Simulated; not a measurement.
An input meant for Au₂Br (charge 0, doublet; atoms displaced at random, 0.15 Å in each coordinate; with a point charge).

```yaml
crystal:
  periodic: [false, false, false]
  atoms:
    - {symbol: h, position_ang: [0.073632, -0.076363, 0.241556]}
    - {symbol: Au, position_ang: [-1.266972, -1.584359, -0.529071]}
    - {symbol: Br, position_ang: [1.509908, 1.926333, 0.544951]}
basis:
  gaussian: {orbitals: def2-TZVPD, point_charges: [{charge: 2.00, position_ang: [6.133, 0.984, -0.064]}]}
magnetization: {spin_polarized: true, initial_magnetization: 1}
hamiltonian: {xc: {name: HF}}
scf: {omitted_lower_state_checks: [starts]}
output: {forces: true}
```

```sh
$ dft run in.yaml --threads 4 --pin off --events-out ev --progress --plain --max-ram 3916MiB
```

Output, abridged:

```
Error: YAML parse error: error: line 4 column 16: `h` is not an element symbol (H … Og, case-exact)
 --> <input>:4:16
2 |   periodic: [false, false, false]
3 |   atoms:
4 |     - {symbol: h, position_ang: [0.073632, -0.076363, 0.241556]}
5 |     - {symbol: Au, position_ang: [-1.266972, -1.584359, -0.529071]}
6 |     - {symbol: Br, position_ang: [1.509908, 1.926333, 0.544951]}
```

(1) What is wrong with this run?

Results:

(1) An element symbol is wrong. The input was rejected before any iteration.

Run time: the calculation behind this (3 atoms in its input) lasted 0.05 s of wall time on 4 threads of Arm Neoverse V2. The host was shared, and the program was a development build.
